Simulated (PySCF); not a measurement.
## Electric field gradients of Mo(CNH)(CO)5 (SMILES [NH+]#[C-]->[Mo](<-[C-]#[O+])(<-[C-]#[O+])(<-[C-]#[O+])(<-[C-]#[O+])<-[C-]#[O+])

Geometry (Å), atoms numbered from 1 in this order:
```xyz
14

Mo   -0.002   -0.002   -0.320
C     0.001   -0.008    1.774
N     0.003   -0.012    2.947
H     0.007   -0.015    3.948
C    -0.004    0.003   -2.357
O    -0.004    0.005   -3.501
C     2.045   -0.016   -0.311
O     3.189   -0.023   -0.303
C    -2.050    0.012   -0.305
O    -3.193    0.021   -0.295
C     0.012    2.046   -0.305
O     0.019    3.189   -0.297
C    -0.017   -2.050   -0.317
O    -0.025   -3.193   -0.315
```

Level of theory for the field gradients with picture change: PBE0/pcSseg-1 (x2c-TZVPall-2c with s functions decontracted on Mo), spin–orbit X2C-1e with SNSO screening, no solvent, finite nuclei, PBE0-D3(BJ)/def2-SVP geometry (PySCF 2.14 with density-fitted X2C routines).

Quadrupole moments (barn): 17O -0.02558, 14N 0.02044.

Task: Give Vzz, the asymmetry η and eQq/h.

Result: 
| nucleus | atoms | Vzz (au) | η | eQq/h (MHz) |
| --- | --- | --- | --- | --- |
| 17O | O6 | -0.246 | 0.00 | 1.48 |
| 17O | O8/O10/O12/O14 | -0.273 | 0.09 | 1.64 |
| 14N | N3 | 0.230 | 0.00 | 1.10 |

Task: What do the heavy atoms' gradients become without picture change?

Result: 
| atoms | with picture change | without |
| --- | --- | --- |
| Mo1 | -0.066 | -0.067 |

Vzz in au. Without picture change the untransformed operator acts on decoupled orbitals, whose amplitude near the nucleus is too large.

A run of the PySCF calculation behind this (14 atoms in its input) took 15 min of wall time on one thread of Arm Neoverse V2, with a peak memory of 2.2 GiB. The host was shared with other jobs.
